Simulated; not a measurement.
No II, configuration [Hg] 5f14 6p5.5 7s1 6d0.5 (fractional occupations, a model configuration).

All-electron calculation, non-relativistic Kohn-Sham, exchange-only LDA, spin-polarised, spherical densities, point nucleus; open shells are filled with parallel spins first (spin-orbit coupling, left out, can overturn this in heavy ions); relativity is left out, which matters for an element this heavy. Program: a radial shooting solver on a logarithmic mesh with Libxc functionals.

Energy parts (hartree):
total: -32771.7092
kinetic: 32771.7092
electron-nucleus: -77801.9378
Hartree: 12752.7229
exchange: -494.2036

Orbitals (lengths in bohr, moments of r in powers of bohr):
| orbital | occ. | eigenvalue (hartree) | <r^2> |
|---|---|---|---|
| 1s up | 1 | -4571.483 | 0.0002933 |
| 1s down | 1 | -4571.483 | 0.0002933 |
| 2s up | 1 | -809.5371 | 0.004468 |
| 2s down | 1 | -809.5364 | 0.004468 |
| 2p up | 3 | -786.1624 | 0.003270 |
| 2p down | 3 | -786.1615 | 0.003270 |
| 3s up | 1 | -210.7730 | 0.02650 |
| 3s down | 1 | -210.7726 | 0.02650 |
| 3p up | 3 | -199.0285 | 0.02404 |
| 3p down | 3 | -199.0281 | 0.02404 |
| 3d up | 5 | -177.0092 | 0.01801 |
| 3d down | 5 | -177.0088 | 0.01801 |
| 4s up | 1 | -55.83352 | 0.1150 |
| 4s down | 1 | -55.83259 | 0.1150 |
| 4p up | 3 | -50.20629 | 0.1141 |
| 4p down | 3 | -50.20532 | 0.1141 |
| 4d up | 5 | -39.63729 | 0.1103 |
| 4d down | 5 | -39.63631 | 0.1103 |
| 4f up | 7 | -24.81654 | 0.09762 |
| 4f down | 7 | -24.81572 | 0.09762 |
| 5s up | 1 | -12.21314 | 0.4613 |
| 5s down | 1 | -12.21157 | 0.4612 |
| 5p up | 3 | -9.88963 | 0.4948 |
| 5p down | 3 | -9.88789 | 0.4947 |
| 5d up | 5 | -5.74296 | 0.5909 |
| 5d down | 5 | -5.74044 | 0.5904 |
| 6s up | 1 | -1.71773 | 2.465 |
| 6s down | 1 | -1.69516 | 2.442 |
| 6p up | 3 | -1.09625 | 3.213 |
| 6p down | 2.5 | -1.06844 | 3.150 |
| 5f up | 7 | -0.80513 | 1.147 |
| 5f down | 7 | -0.79687 | 1.129 |
| 7s up | 1 | -0.30445 | 18.11 |
| 6d up | 0.5 | -0.28750 | 9.145 |
| 6d down | 0 | -0.23275 | 8.220 |
| 7s down | 0 | -0.22529 | 18.88 |

The highest occupied level is 6d up at -7.823 eV. The density falls to 0.001 e/bohr^3 at r = 4.69 bohr. The electron density at the nucleus is 7.677e+05 e/bohr^3. The spin density at the nucleus is 11.21 e/bohr^3 (1s -0.03, 2s 0.01, 3s 0.01, 4s -0.01, 5s -0.02, 6s -1.21, 7s 12.47). Virial ratio -V/T = 2.00000.

Timing: the run behind this needed 0.22 s of wall time on one thread (processor not recorded).
